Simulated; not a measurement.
Values are calculated unless marked as measured or tabulated.
N II, configuration [He] 2s1.75 2p2 3s0.25 (fractional occupations, a model configuration).

Code: a radial shooting solver on a logarithmic mesh with Libxc functionals. Model: scalar-relativistic Kohn-Sham, PBE, spin-polarised, spherical densities, finite nucleus; open shells are filled with parallel spins first; Fermi nuclear charge, rms radius 2.5582 fm.

Energy parts (eV):
part                     energy
total                 -1463.888
kinetic                1462.099
electron-nucleus      -3350.067
Hartree                 592.810
exchange-correlation   -168.730

Orbitals (lengths in bohr, moments of r in powers of bohr):
| orbital | occ. | eigenvalue (eV) | <1/r> |
|---|---|---|---|
| 1s up | 1 | -404.8982 | 6.637 |
| 1s down | 1 | -403.3420 | 6.649 |
| 2s up | 1 | -36.2211 | 1.192 |
| 2s down | 0.75 | -31.5581 | 1.157 |
| 2p up | 2 | -24.4093 | 1.079 |
| 2p down | 0 | -19.9237 | 1.040 |
| 3s up | 0.25 | -6.9116 | 0.3289 |

The highest occupied level is 3s up at -6.912 eV. The configuration is held as typed, so some empty levels lie below it. Spin moment in Bohr magnetons: 2.5. The spin density at the nucleus is 1.664 e/bohr^3 (1s -0.348, 2s 1.848, 3s 0.164).

Cost: the run behind this needed 0.07 s (wall time) on one thread (processor not recorded).
